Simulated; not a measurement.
A geometry optimisation was started from the structure below. H6S2Si2 (intended: SMILES [SiH3][SiH](S)S), flat 2D drawing taken as the geometry.

```xyz
10

Si     1.5488     0.0000     0.0000
Si    -0.6263     0.0000     0.0000
S     -0.6263    -2.1750     0.0000
S     -0.6263     2.1750     0.0000
H      1.5488    -1.4703     0.0000
H      1.5488     1.4703     0.0000
H      3.0190     0.0000     0.0000
H     -2.0966     0.0000     0.0000
H     -1.8450    -2.8787     0.0000
H     -1.8450     2.8787     0.0000
```
Charge 0, spin multiplicity 1.

**Question.** Where does a relaxation with B3LYP (VWN5)-D3(BJ)/def2-TZVP, restricted take it?

**Answer.** After 8 energy evaluations the energy has fallen by 1.33 eV and the intended bonds are there. The end point (C2v): saddle of order 2, 2466i, 247i cm⁻¹. The lowest imaginary mode moves mainly H6, H5, H7. The symmetry of the start probably held the run here.
Pushed off the saddle, the structure relaxes by a further 5.18 eV and now the bonds are those of the previous point (now against before: Si–Si 2.35 against 2.48 Å; S–Si 2.15 against 2.26 Å; sorted bond angles differing by up to 70°; H–S–Si–H torsions 49° against 0°). The end point (Cs): first-order saddle, 69i cm⁻¹. The lowest imaginary mode moves mainly H7, H5, H6.
Followed downhill from there, the structure relaxes by a further 0.014 eV and now the bonds are those of the previous point (now against before: another conformation, H–Si–Si–S torsions 46/49/71/75/166/169° against 2/118/122°). The end point (C1): minimum.

Final geometry:
```xyz
10

Si     1.8230    -0.0097    -0.0046
Si    -0.5097    -0.0525     0.2085
S     -1.1923    -1.7163    -0.9778
S     -1.2148     1.8804    -0.4374
H      2.3747    -1.3758     0.1540
H      2.1773     0.5117    -1.3458
H      2.3915     0.8800     1.0348
H     -0.9601    -0.2404     1.6067
H     -2.4929    -1.5773    -0.6631
H     -2.3969     1.7990     0.1978
```

Another start of this set ends 0.061 eV lower at this level (same bonds; that end against this one: another conformation, H–S–Si–Si torsions 58/177° against 159/178°; C1). The large drop off the first saddle (5.18 eV), along so stiff a mode (2466i cm⁻¹), may mean that the electronic configuration changes on the way. Bonds are judged by distance (1.2 times the sum of covalent radii, 1.32 for bridging hydrogen, 1.5 where pieces are held stiffly; atoms across a flat four-ring of two O, N, S or halogen bridges, and doubly bridged s-block atoms, are not joined).
